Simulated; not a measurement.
Pa LXIX, configuration [Ar] 3d5. Calculated with a radial shooting solver on a logarithmic mesh with Libxc functionals: scalar-relativistic Kohn-Sham, r2SCAN, spin-polarised, spherical densities, finite nucleus; open shells are filled with parallel spins first (spin-orbit coupling, left out, can overturn this in heavy ions); meta-GGA in the generalised Kohn-Sham scheme; Fermi nuclear charge, rms radius 5.6995 fm. Some entries of the table are withheld. Estimate them.

orbital  occ.  eigenvalue (Ry)  <r> (bohr)
1s up       1        -8681.969     0.01388
1s down     1        -8681.964     0.01388
2s up       1        -1916.781     0.05800
2s down     1        -1913.726     0.05793
2p up       3        -1660.713     0.05381
2p down     3        -1658.144     0.05372
3s up       1        -723.7592      0.1444
3s down     1        -720.2483      0.1448
3p up       3        -650.5207      0.1464
3p down     3        -647.0404      0.1468
3d up       5        -593.5093      0.1313
3d down     0        -588.9548      0.1318
4s up       0        -369.2857      0.2775
4s down     0        -367.2786      0.2781
4p up       0        -340.6835         (1)
4p down     0        -338.6536         (2)
4d up       0        -317.7686      0.2779
4d down     0        -315.6001      0.2788
4f up       0        -302.0707      0.2473
4f down     0        -299.6861      0.2485

Answer. 
(1) 4p up <r> (bohr): 0.2865
(2) 4p down <r> (bohr): 0.2874

Cost: the calculation behind this needed 0.17 s on one thread (processor not recorded).
